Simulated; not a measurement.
A set of 12 reactions (ligand exchange), with CCSD(T)/CBS values in kJ/mol:

```
                                                              reaction      ΔE
                       `CC#[C][Zn][Cl]` + H–F → `[F][Zn][Cl]` + `C#CC`   -15.5
    `C[C](C)(F)[AlH2]` + `C/N=C/[SeH]` → `C/N=C\[Se][AlH2]` + `CC(C)F`  -165.7
`[OH][Sn][N]([SiH3])[SiH3]` + CH₃SH → `C[S][Sn][OH]` + `[SiH3]N[SiH3]`   -30.4
                `F[SiH2]N[SiH2]F` + H₂Se → `F[SiH2][SeH]` + `N[SiH2]F`     8.3
    `[CH3][AlH][Zn][CH3]` + `N=CO` → `[CH3][Zn][O]C=N` + `[CH3][AlH2]`   -29.0
               `CO[SiH2]S[SiH2]F` + `CBO` → `CBO[SiH2]F` + `CO[SiH2]S`   -24.1
                  `CO[SiH2]S[SiH2]F` + H–F → `F[SiH2]S[SiH2]F` + CH₃OH   -29.5
             `C[CH2][Al]([F])[Cl]` + HBr → `C[CH2][Al]([F])[Br]` + HCl    -1.2
               `OC(Cl)[O][SbH2]` + `CNC` → `C[N](C)[SbH2]` + `OC(O)Cl`    34.2
                       `O=C1O[Si]1(O)F` + H–F → `O=C1O[Si]1(F)F` + H₂O   -23.4
               `F[SiH2]N[SiH2]F` + `O=CO` → `O=CO[SiH2]F` + `N[SiH2]F`   -19.0
                 `CO[SiH2]S[SiH2]F` + HCl → `F[SiH2]S[SiH2]Cl` + CH₃OH     7.5
```

Program: an electronic-structure code. Geometries: PBE0-D4/def2-TZVP. ΔE: electronic, gas phase. CCSD(T)/CBS adds triple-zeta CCSD(T) − MP2 to the extrapolated MP2 energy (def2 sets, frozen cores). This one scheme is used for every species. Double bonds are as drawn, so ΔE can hold a change between cis and trans. DFT in def2-TZVPP. B3LYP here is the variant with VWN-RPA as its local correlation; programs differ in this. Elements past krypton have def2 core potentials. For Br, Sb, Se, Sn outer-core shells are correlated without core-valence functions, which leaves a few kJ/mol of doubt a bond. Scalar relativity is left out up to krypton. Each species was taken in one conformer, which may not be the lowest.

(1) Give the mean, mean absolute and largest difference (level minus CCSD(T)/CBS, kJ/mol) for: PBE-D4, PBE0-D4, ωB97X-V, ωB97M-V, PBE, B3LYP, HF/def2-TZVPP, MP2/def2-TZVPP, SCS-MP2/def2-TZVPP, CCSD(T)/def2-TZVPP, HF/def2-QZVPP, MP2/def2-QZVPP, HF/CBS(def2), MP2/CBS(def2). (Estimate.)

The largest T1 diagnostic in the set is 0.017, for `O=C1O[Si]1(F)F` (customary mark 0.02).

CCSD(T)/CBS is a level of theory with its own doubt, and the functionals carry their triple-zeta basis error, so these figures describe this set and don't rank the functionals.

## Answers

(1) The program gave:
```tsv
level	mean	mean absolute	largest
PBE-D4	3.0	7.3	18.6
PBE0-D4	2.4	6.2	15.2
ωB97X-V	1.3	2.7	9.8
ωB97M-V	2.0	3.4	9.2
PBE	0.9	8.6	17.0
B3LYP	-1.5	6.7	-16.2
HF/def2-TZVPP	-4.9	8.9	-27.3
MP2/def2-TZVPP	1.5	3.9	19.9
SCS-MP2/def2-TZVPP	0.6	3.6	11.2
CCSD(T)/def2-TZVPP	2.2	2.9	13.7
HF/def2-QZVPP	-6.1	10.6	-29.6
MP2/def2-QZVPP	-0.1	2.8	8.7
HF/CBS(def2)	-6.3	10.9	-29.9
MP2/CBS(def2)	-0.7	3.2	-7.0
```

Wall times of runs on species here (2 to 13 atoms): PBE-D4/def2-TZVPP single point (40 runs), 0.2 to 6 s each on 2 to 4 threads, plus one NVIDIA H100 GPU for one of the runs; wB97X-V/def2-TZVPP single point (40 runs), 0.4 to 18 s each on 2 to 4 threads, plus one NVIDIA H100 GPU for one of the runs; PBE0-D4/def2-TZVP relaxation (40 runs), 0.65 s to 2 min each on 2 to 4 threads, plus one NVIDIA H100 GPU for 3 of the runs; PBE0-D4/def2-TZVP vibrational analysis (35 runs), 0.8 s to 5.9 min each on 2 to 4 threads, plus one NVIDIA H100 GPU for 2 of the runs. They ran on various AMD EPYC, Arm Neoverse and Intel Xeon processors (where recorded). Some hosts and some GPUs were shared, so the times are rough. The program was a development build.
